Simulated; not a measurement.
Task: Species: Np3+. Configuration: [Rn] 5f3.75 7p0.25 (fractional occupations, a model configuration). Method: Dirac Kohn-Sham, LDA (Slater exchange, Perdew-Wang correlation), spin-unpolarised, spherical densities, finite nucleus; open shells fill j = l - 1/2 first; Fermi nuclear charge, rms radius 5.7436 fm; computed with a radial shooting solver on a logarithmic mesh with Libxc functionals.

Spin-orbit splittings of the eigenvalues, e(l+1/2) - e(l-1/2), with zeta = 2 splitting/(2l+1) and mean radii in bohr:

shell  occ.  splitting (eV)  zeta (eV)  <r> j=l-1/2  <r> j=l+1/2
2p        6            4034       2690      0.04496      0.05532
3p        6           932.0      621.3       0.1360       0.1546
3d       10           188.2      75.28       0.1332       0.1387
4p        6           244.6      163.1       0.3127       0.3496
4d       10           44.87      17.95       0.3458       0.3568
4f       14           11.80      3.373       0.3449       0.3503
5p        6           59.06      39.37       0.6784       0.7581
5d       10               ?          ?       0.8463       0.8744
5f     3.75           1.022     0.2921        1.323        1.355
6p        6           10.09      6.729        1.585        1.801
6d        0          0.9022     0.3609        2.434        2.519
6f        0         0.07119    0.02034        4.873        4.919
7p     0.25           1.945      1.297        3.662        4.044

Estimate the 5d splitting.

Result: 8.787 eV (zeta = 3.515 eV).

Time and hardware: the calculation behind this took 0.29 s of wall time on one thread (processor not recorded).
